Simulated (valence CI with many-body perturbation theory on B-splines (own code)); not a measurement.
Results of a calculation; reference values are marked as such.
**From CI to CI+MBPT in Ac XVII**

Method: relativistic CI+MBPT: five valence electrons over a frozen Dirac-Fock core [Xe] 4f14, a basis of 7 s, 7 p, 8 d, 6 f, 4 g, 1 h functions for each j, with the one-electron correlation potential Σ1 (screened to all orders), the two-electron term Σ2, the three-electron term Σ3, Breit, model QED; selected single and double excitations, second order for the rest (own B-spline code, finite nucleus).

No measured spectrum was set against this ion. As an estimate, terms of the open shell hold to 2 to 4 % of their energy, and close levels can change places. Among the levels kept, up to 290 cm⁻¹ of a level comes from second order outside the variational space, and about a tenth of that is noise between levels of different J, which matters for small intervals. The list stops below the first excitations out of the core. Only levels of the ground parity were solved; by the run's estimate the other parity begins above the list, which can be wrong where configurations are misplaced.

Each rung adds one term. CI alone is the Dirac-Coulomb CI over the frozen core; QED comes last and gives the full result, which names the levels. Energies are above (5d3/2^4 5d5/2) J=5/2 on the same rung, in cm⁻¹.

Levels are named by their leading jj configuration (3d3/2^4 stands for four electrons in 3d with j = 3/2), which in mixed levels can hold well under half, so a name can repeat and another be missing. Letters in brackets count levels of one name in rising energy.

```tsv
Level	CI alone	+ Σ1	+ Σ2	+ Σ3	+ Breit	Full
(5d3/2^3 5d5/2^2) J=5/2 [a]	40268	41203	41492	41726	40908	41039
(5d3/2^3 5d5/2^2) J=7/2 [a]	61042	62039	61279	61056	60201	60334
(5d3/2^3 5d5/2^2) J=3/2 [a]	61934	62930	63296	62916	62115	62249
(5d3/2^3 5d5/2^2) J=11/2	66312	67353	65679	65519	64548	64683
(5d3/2^3 5d5/2^2) J=9/2	71478	72562	71142	70849	69900	70041
(5d3/2^3 5d5/2^2) J=5/2 [b]	73841	74997	74450	74061	73076	73230
(5d3/2^3 5d5/2^2) J=1/2	76104	77276	77782	77288	76350	76505
(5d3/2^3 5d5/2^2) J=7/2 [b]	84068	85148	83806	82944	82052	82191
(5d3/2^2 5d5/2^3) J=5/2 [a]	100261	102175	103301	103165	101552	101814
(5d3/2^3 5d5/2^2) J=3/2 [b]	101391	102697	103672	102887	101867	102038
(5d3/2^2 5d5/2^3) J=7/2 [a]	112099	114181	114115	113833	112038	112320
(5d3/2^2 5d5/2^3) J=11/2	116379	118494	117177	117034	115162	115444
(5d3/2^2 5d5/2^3) J=9/2 [a]	118492	120570	119856	119509	117698	117977
(5d3/2^2 5d5/2^3) J=1/2 [a]	119900	122052	122755	122301	120540	120830
(5d3/2^2 5d5/2^3) J=13/2	126848	129016	126863	126601	124622	124908
(5d3/2^2 5d5/2^3) J=3/2 [a]	122876	125011	127065	126502	124728	125019
(5d3/2^2 5d5/2^3) J=5/2 [b]	126858	128984	129102	128498	126717	127002
(5d3/2^2 5d5/2^3) J=9/2 [b]	136825	138971	139401	138691	136849	137135
(5d3/2^2 5d5/2^3) J=7/2 [b]	140637	142813	141899	141026	139151	139439
```

(1) How does the ionisation energy move along the ladder, and which term matters most?

Results:

(1) CI alone 352.81, + Σ1 354.67, + Σ2 356.54, + Σ3 356.58, + Breit 356.52, + QED 356.54 eV. The largest step is Σ2, 1.87 eV, with Σ1 about as large (1.86). NIST lists 355 ± 3 eV (theoretical).

The calculation behind this took 9.2 min of wall time on one thread of Arm Neoverse V1. The host was shared with other jobs, which can slow a run.
